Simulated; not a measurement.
Consider the ligand exchange at the Si–Br bond: `C[SiH](F)Br` + `CCO` → `CCO[SiH](C)F` + HBr.

Calculated with an electronic-structure code (gas phase, PBE0-D4/def2-TZVP geometries, no zero-point term in ΔE). CBS: MP2 limit from def2 TZ/QZ plus the TZ coupled-cluster correction, frozen cores. DFT in def2-TZVPP. B3LYP here is the variant with VWN-RPA as its local correlation; programs differ in this. For Br outer-core shells are correlated without core-valence functions, which leaves a few kJ/mol of doubt a bond. Scalar relativity is left out up to krypton. One conformer a species, not always the lowest.

`C[SiH](F)Br`:

Cartesian coordinates in Å:
```
C -0.556 0.325 0.792
Si 0.374 -0.159 -0.725
F 1.476 0.947 -1.049
Br 1.425 -2.079 -0.401
H -1.052 1.288 0.638
H -1.315 -0.424 1.027
H 0.119 0.412 1.646
H -0.470 -0.310 -1.928
```

`CCO`:

```xyz
9

C     0.644    0.256   -0.594
C    -0.487    0.222    0.410
O    -1.116   -1.040    0.487
H     1.074    1.259   -0.663
H     0.289   -0.038   -1.584
H     1.448   -0.428   -0.304
H    -1.273    0.922    0.118
H    -0.125    0.539    1.399
H    -0.454   -1.692    0.732
```

`CCO[SiH](C)F`:

Z-matrix (Å, degrees):
```
C
C 1 1.508
H 1 1.093 2 110.3
H 1 1.092 2 110.5 3 120.0
H 1 1.092 2 110.6 3 -120.1
O 2 1.417 1 109.2 3 -179.8
H 2 1.096 1 110.3 3 -59.3
H 2 1.098 1 110.2 3 59.3
Si 6 1.628 2 126.1 1 -176.5
C 9 1.852 6 113.2 2 53.5
F 9 1.603 6 109.5 2 -65.8
H 9 1.478 6 105.7 2 178.5
H 10 1.093 9 110.8 6 58.4
H 10 1.093 9 111.4 6 -62.3
H 10 1.093 9 110.3 6 178.1
```

HBr:

```xyz
2

Br    0.615   -0.310    0.175
H    -0.615    0.310   -0.175
```

```csv
level,ΔE (kJ/mol),difference from CCSD(T)/CBS
PBE-D4,-3.5,7.9
PBE0-D4,-4.8,6.6
B3LYP-D4,-16.3,-4.9
ωB97M-V,-12.1,-0.7
B2PLYP,-14.2,-2.8
PBE,-0.8,10.6
PBE0,-2.2,9.2
B3LYP,-12.7,-1.3
HF/def2-TZVPP,-17.5,-6.1
MP2/def2-TZVPP,-12.7,-1.3
SCS-MP2/def2-TZVPP,-16.0,-4.6
CCSD(T)/def2-TZVPP,-17.0,-5.6
HF/def2-QZVPP,-18.8,-7.4
MP2/def2-QZVPP,-10.0,1.4
SCS-MP2/def2-QZVPP,-13.5,-2.1
CCSD/CBS(def2),-12.1,-0.7
CCSD(T)/CBS,-11.4,0
```

Largest T1 diagnostic among the species: 0.011.

The D4 term adds −3.6 kJ/mol with B3LYP and −2.5 kJ/mol with PBE0; it sums over pairs of atoms, weighted by their polarisabilities, and B3LYP, whose exchange is more repulsive, gets the larger term.

CCSD(T)/CBS has its own doubt, a few kJ/mol and more with outer-core shells, so smaller differences from it don't rank the levels.

Wall-clock times of runs on species here (2 to 15 atoms): PBE-D4/def2-TZVPP single point (4 runs), 0.55 to 4.5 s each on 2 to 4 threads, plus one NVIDIA H100 GPU for one of the runs; B97M-V/def2-TZVPP single point (3 runs), 1.4 to 5.5 s each on 2 to 4 threads; MP2/def2-QZVPP single point (3 runs), 4.4 to 15 s each on 2 to 4 threads, plus one NVIDIA H100 GPU for one of the runs; PBE0-D4/def2-TZVP vibrational analysis (3 runs), 3.5 s to 1.7 min each on 2 to 4 threads. They ran on AMD EPYC 7R13 or Intel Xeon Platinum 8259CL (where recorded). Some hosts and some GPUs were shared, and the program was a development build.
